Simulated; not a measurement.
The same group exchange along the group O, S, Se.

Calculated with an electronic-structure code (gas phase, PBE0-D4/def2-TZVP geometries, no zero-point term in ΔE). CCSD(T)/CBS adds triple-zeta CCSD(T) − MP2 to the extrapolated MP2 energy (def2 sets, frozen cores). This one scheme is used for every species. def2 core potentials past Kr. For Se, Sn outer-core shells are correlated without core-valence functions, which leaves a few kJ/mol of doubt a bond. Scalar relativity is left out up to krypton.

Question: Order these by ΔE at CCSD(T)/CBS, lowest first. (An estimate is asked.)
A. `C[Se][SnH3]` + `CC[SiH3]` → `C[CH]([SiH3])[SnH3]` + `C[SeH]`
B. `C[O][SnH3]` + `CC[SiH3]` → `C[CH]([SiH3])[SnH3]` + CH₃OH
C. `C[S][SnH3]` + `CC[SiH3]` → `C[CH]([SiH3])[SnH3]` + CH₃SH

Answer: B (+6.3 kcal/mol), C (+16.5 kcal/mol), A (+21.4 kcal/mol).

Largest T1 diagnostic: 0.013, for `C[O][SnH3]`.

Wall times of runs on species here: PBE0-D4/def2-TZVP vibrational analysis (7 runs), 7.5 s to 2.9 min each. They ran on 2 to 4 threads of Arm Neoverse V1 or Intel Xeon 6975P-C (where recorded). Some shared hosts; development build.
